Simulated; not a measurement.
Reactions of C2H5NOSn (`[CH3][SnH2][N]=C=O`).

Gas-phase electronic energies from the program, PBE0-D4/def2-TZVP geometries. CBS: MP2 limit from def2 TZ/QZ plus the TZ coupled-cluster correction, frozen cores. This one scheme is used for every species. DFT in def2-TZVPP. No spin–orbit coupling; open shells (•) take unrestricted orbitals. def2 core potentials past Kr. For Sn outer-core shells are correlated without core-valence functions, which leaves a few kJ/mol of doubt a bond. Each species was taken in one conformer, which may not be the lowest.

| reaction | r2SCAN-D4 (kJ/mol) | HF/CBS(def2) (kJ/mol) | PBE-D4 (kJ/mol) | ωB97X-V (kJ/mol) | CCSD(T)/CBS(def2) (kJ/mol) |
| --- | --- | --- | --- | --- | --- |
| `[CH3][SnH2][N]=C=O` → `NC#[C][SnH2][OH]` | 215 | 207 | 211 | 207 | 187 |
| `[CH3][SnH2][N]=C=O` → `[CH2]` (triplet) + `O=C=[N][SnH3]` | 446 | 317 | 474 | 477 | 475 |
| `[CH3][SnH2][N]=C=O` + `C=N` → `C=[N][SnH2][CH3]` + `N=C=O` | 56 | 80 | 50 | 63 | 62 |
| `[CH3][SnH2][N]=C=O` + `CCNC` → `CCN(C)C` + `O=C=[N][SnH3]` | 53 | 55 | 52 | 50 | 59 |
| `[CH3][SnH2][N]=C=O` + `OB(S)Cl` → `O=C=[N][SnH2][Cl]` + `CB(O)S` | -25 | -38 | -21 | -25 | -22 |
| `[CH3][SnH2][N]=C=O` + `C=[CH][SnH2][F]` → `O=C=[N][SnH2][F]` + `C=[CH][SnH2][CH3]` | 10 | 14 | 10 | 11 | 10 |
| `[CH3][SnH2][N]=C=O` + H–F → `O=C=[N][SnH2][F]` + CH₄ | -83 | -94 | -75 | -80 | -67 |
| `[CH3][SnH2][N]=C=O` → `C1=C[O][SnH2][NH]1` | 123 | 154 | 116 | 118 | 106 |
| `[CH3][SnH2][N]=C=O` → `[CH3]`• + `O=C=[N][SnH2]`• | 279 | 200 | 296 | 315 | 321 |
| `[CH3][SnH2][N]=C=O` + H₂ → `O=C=[N][SnH3]` + CH₄ | -36 | -58 | -34 | -38 | -28 |

Largest T1 diagnostic: 0.018, for `N=C=O`.

Wall-clock times of runs on species here (2 to 16 atoms): PBE-D4/def2-TZVPP single point (21 runs), 0.1 to 9.5 s each on 2 to 4 threads; PBE0-D4/def2-TZVP vibrational analysis (18 runs), 0.15 s to 3.3 min each on 2 to 4 threads, plus one NVIDIA H100 GPU for 2 of the runs. They ran on various AMD EPYC, Arm Neoverse and Intel Xeon processors (where recorded). Some hosts and some GPUs were shared, so the times are rough. The program was a development build.
